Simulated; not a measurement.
Results of a calculation; reference values are marked as such.
All-electron atom: No+ in [Rn] 5f14 7s(up 0.75, down 0.25) (fractional occupations, a model configuration). Code: a radial shooting solver on a logarithmic mesh with Libxc functionals. Model: scalar-relativistic Kohn-Sham, PBE, spin-polarised, spherical densities, finite nucleus; Fermi nuclear charge, rms radius 5.9 fm (estimated from 0.836 A^(1/3) + 0.57 fm).

Unscreened Slater integrals over Kohn-Sham orbitals (hartree). They are taken over the spin-up orbitals.

integral,value
"F0(7s,7s)",0.26436
"F0(7s,5f)",0.33625
"G3(7s,5f)",0.017180
"F0(7s,6p)",0.32496
"G1(7s,6p)",0.035433
"F0(5f,5f)",0.87113
"F2(5f,5f)",0.42581
"F4(5f,5f)",0.27669
"F6(5f,5f)",0.20281
"F0(5f,6p)",0.66183
"F2(5f,6p)",0.27939
"G2(5f,6p)",0.17699
"G4(5f,6p)",0.13009
"F0(6p,6p)",0.57725
"F2(6p,6p)",0.31348

Run time: the run behind this took 0.32 s on one thread (processor not recorded).
